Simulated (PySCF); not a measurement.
C₂H₄O₂, triplet, at a GFN2-xTB geometry (a higher spin typed on purpose: for a closed-shell molecule this is an excited state); CASSCF(10,8)/6-31G* run with PySCF.

This input is right and runs as meant.

Here is a job for PySCF.
```python
from pyscf import gto, scf, mcscf
import numpy

mol = gto.M(
    atom='''
C    -1.40558956   -0.23252543    0.36488159
O    -0.14428792   -0.85389520    0.15637384
C     0.92828655   -0.02252752   -0.01088862
O     0.98491682    1.05055034   -0.70706714
H    -1.56861993    0.54297538   -0.38875152
H    -2.14607910   -1.02657899    0.28131666
H    -1.46836334    0.21659235    1.36190653
H     1.32184935    0.22408790    1.02711683
''',
    basis='6-31g*',
    spin=2,
    verbose=3,
)

mf = scf.ROHF(mol)
mf.kernel()
mc = mcscf.CASSCF(mf, 8, 10)
mc.fix_spin_(ss=2.0)
mc.kernel()
occ = numpy.linalg.eigvalsh(mc.fcisolver.make_rdm1(mc.ci, mc.ncas, mc.nelecas))[::-1]
ss = mc.fcisolver.spin_square(mc.ci, mc.ncas, mc.nelecas)[0]
print('natural occupations', occ.round(4), ' <S^2>', round(ss, 4))
```

It converges to -227.70121 Eh.

Edit:
```diff
 mf.kernel()
-mc = mcscf.CASSCF(mf, 8, 10)
+mc = mcscf.CASSCF(mf, 8, 11)
 mc.fix_spin_(ss=2.0)
```

Q: What happens when this is run?

A: The active electrons leave an odd number for the core. The run stops with an error: `AssertionError`.

Edit:
```diff
 mc.fix_spin_(ss=2.0)
+mc.max_cycle_macro = 1
 mc.kernel()
```

Q: What does the program do after this edit?

A: max_cycle_macro is too small. The run doesn't converge: `natural occupations [1.9997e+00 1.9995e+00 1.9981e+00 1.9876e+00 1.0021e+00 1.0002e+00`.

Edit:
```diff
 mf.kernel()
-mc = mcscf.CASSCF(mf, 8, 10)
+mc = mcscf.CASSCF(mf, 10, 8)
 mc.fix_spin_(ss=2.0)
```

Q: What happens when this is run?

A: The numbers of orbitals and electrons are swapped; PySCF takes orbitals first. The run ends without an error, but with the wrong result: -227.73233 Eh against -227.70121 Eh for the correct input (-19.53 kcal/mol).
